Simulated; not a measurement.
The fermium ion Fm96+, configuration [He] 2s2. All-electron calculation, Dirac Kohn-Sham, PBE, spin-unpolarised, spherical densities, finite nucleus; Fermi nuclear charge, rms radius 5.89 fm (estimated from 0.836 A^(1/3) + 0.57 fm). Program: a radial shooting solver on a logarithmic mesh with Libxc functionals.

Unscreened Slater integrals over Kohn-Sham orbitals (eV). Large and small components are both included.

integral          value
F0(2s1/2,2s1/2)  519.93
F0(2s1/2,1s1/2)  774.40
G0(2s1/2,1s1/2)  112.14
F0(1s1/2,1s1/2)  2200.4

Run time: the run behind this took 0.01 s (wall time) on one thread (processor not recorded).
